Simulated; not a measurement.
`C[Se]P` + `S[SiH2][SeH]` → `CS[SiH2][SeH]` + `P[SeH]`  (substitution at a C–Se bond)

Calculated with an electronic-structure code (gas phase, PBE0-D4/def2-TZVP geometries, no zero-point term in ΔE). CBS: MP2 limit from def2 TZ/QZ plus the TZ coupled-cluster correction, frozen cores. For Se outer-core shells are correlated without core-valence functions, which leaves a few kJ/mol of doubt a bond. Scalar relativity is left out up to krypton. One conformer a species, not always the lowest.

```json
{"species": "`C[Se]P`", "CCSD/CBS(def2) energy (Eh)": "-2782.67804"}
{"species": "`S[SiH2][SeH]`", "CCSD/CBS(def2) energy (Eh)": "-3089.98868"}
{"species": "`CS[SiH2][SeH]`", "CCSD/CBS(def2) energy (Eh)": "-3129.23792"}
{"species": "`P[SeH]`", "CCSD/CBS(def2) energy (Eh)": "-2743.42564"}
```

Q: Work out ΔE.

A: ΔE = (-3129.23792) + (-2743.42564) − (-2782.67804) − (-3089.98868) = 0.00316 Eh = +8.3 kJ/mol. CCSD(T)/CBS gives +7.9 kJ/mol.

Largest T1 diagnostic among the species: 0.010.

Wall-clock times of runs on species here: PBE0-D4/def2-TZVP vibrational analysis (3 runs), 38 s to 2.2 min each. They ran on 2 threads of Arm Neoverse V1 or Intel Xeon Platinum 8259CL. Shared hosts; development build.
